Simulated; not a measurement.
A barrier at the coupled-cluster level

Start structure (CH10N2Si, closed shell), relaxed at PBE0-D4/def2-TZVP:

```xyz
14
angstrom
Si -0.2825 0.1763 1.1981
N 0.2943 -0.6106 -0.2141
C -0.0163 -0.1961 -1.5632
H 0.0778 1.6131 1.0766
H 0.4084 -0.5328 2.3049
N -1.9612 0.2092 1.5531
H 2.7798 0.2788 -0.5564
H 3.4380 0.5088 -0.8300
H 0.5844 -1.5725 -0.1390
H -0.9170 -0.6715 -1.9725
H 0.8153 -0.4027 -2.2441
H -0.1813 0.8849 -1.5825
H -2.5556 0.9362 1.1923
H -2.4841 -0.6211 1.7769
```

The step: CH₈N₂Si ([CH3][NH][SiH2][NH2]) + H₂ → SiNH₅ ([NH2][SiH3]) + CH₅N ([CH3][NH2]); bonds formed: Si1–H8, N2–H7; bonds broken: Si1–N2, H7–H8. Basis: def2-TZVPP and def2-QZVPP; cores frozen in the correlated methods. Extrapolation: Hartree–Fock as exp(−7.88 √X), correlation as X^−2.97. Energies below are by CCSD(T) at an estimated basis limit (MP2 extrapolated from triple and quadruple zeta, plus CCSD(T) − MP2 in triple zeta).

Question: What are the electronic barrier and the energy of the step, from the start structure to the end structure? (Judge from chemistry; the value comes from the calculation.)

Answer: By the calculation: Barrier 205.9 kJ/mol; step energy 27.8 kJ/mol (uphill); reverse barrier, their difference, 178.0 kJ/mol. Barrier and step energy count from the start structure, the reverse barrier from the end structure.

The saddle point: One imaginary mode of 1267i cm⁻¹.
```tsv
pair	start (Å)	saddle (Å)	end (Å)
Si1–H8	4.25	1.91	1.49
N2–H7	2.66	1.19	1.01
Si1–N2	1.72	1.88	4.07
H7–H8	0.75	1.17	4.13
```

Zero-point energy (harmonic, PBE0-D4): ZPE is 288.0 kJ/mol at the start and 293.1 kJ/mol at the saddle, so the barrier goes from 205.9 to 211.0 kJ/mol.

No T1 diagnostic of these runs exceeds 0.011.

Labels in which every atom is bracketed show which atoms are joined, not bond orders.

For scale, one of the runs: CCSD(T)/def2-TZVPP, 275 basis functions, launched by `dft run in.yaml --threads 8 --pin off --events-out ev --progress --plain --max-ram 19148MiB`. The run took 82 s on 8 CPU threads of an Arm Neoverse V2 (shared host), with 7.6 GiB of host memory at its peak.
